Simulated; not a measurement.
Isolated molecules relaxed with PBE0-D4/def2-TZVP; ΔE leaves out vibrations. CCSD(T)/CBS adds triple-zeta CCSD(T) − MP2 to the extrapolated MP2 energy (def2 sets, frozen cores). Functionals use def2-TZVPP. B3LYP here is the variant with VWN-RPA as its local correlation; programs differ in this. HSE06 is defined as in plane-wave codes. Scalar relativity is left out up to krypton. One conformer a species, not always the lowest.

`CC[O][Zn][Cl]` + dimethylamine → `C[N](C)[Zn][Cl]` + ethanol  (ligand exchange at a Zn–O bond)

Question: Is it downhill or uphill in electronic energy at CCSD(T)/CBS, and by how much? (Best estimate.)

Answer: The calculation gave: Uphill: ΔE = +25.3 kJ/mol.

Question: What do these levels give: BLYP-D4, PBE0-D4, r2SCANh-D4, ωB97X-V, PBE, B3LYP, r2SCANh, HSE06, RPA@PBE/def2-TZVPP, MP2/def2-SVP, HF/def2-TZVPP, MP2/CBS(def2)? (Estimate.)

Answer: the program gave: BLYP-D4 24.3, PBE0-D4 20.9, r2SCANh-D4 23.6, ωB97X-V 24.7, PBE 22.5, B3LYP 27.6, r2SCANh 24.2, HSE06 22.6, RPA@PBE/def2-TZVPP 23.3, MP2/def2-SVP 29.1, HF/def2-TZVPP 37.0, MP2/CBS(def2) 22.4 kJ/mol.

Question: What do rigid-rotor, harmonic-oscillator terms from PBE0-D4/def2-TZVP frequencies (298.15 K, 1 bar) make of the CCSD(T)/CBS value? (Best estimate.)

Answer: Computed: ΔZPE = -2.5 kJ/mol, ΔH = +23.6 kJ/mol, ΔS = 0 J/(mol·K), ΔG = +23.8 kJ/mol. Modes under 50 cm⁻¹ make the entropy rough.

Largest T1 diagnostic among the species: 0.015.

Leaving LDA and LC-ωPBE aside and taking each functional with its dispersion term where it has one, the values, not all of them listed here, spread over 8.8 kJ/mol, from PBE-D4 to B97M-V. LDA lies −8.6 kJ/mol from PBE without D4. At CCSD(T), def2-SVP lies +5.1 kJ/mol from the extrapolated value and def2-TZVPP −2.6 kJ/mol.

Wall-clock times of runs on species here (9 to 11 atoms): BLYP-D4/def2-TZVPP single point (4 runs), 1.4 to 2.8 s each; PBE0-D4/def2-TZVPP single point (4 runs), 1.8 to 4.8 s each; B97M-V/def2-TZVPP single point (4 runs), 5.5 to 14 s each; PBE0-D4/def2-TZVP vibrational analysis (4 runs), 63 s to 3.3 min each. They ran on 2 to 8 threads of Arm Neoverse V1 or Arm Neoverse V2 (where recorded). Some hosts were shared with other jobs. The program was a development build.
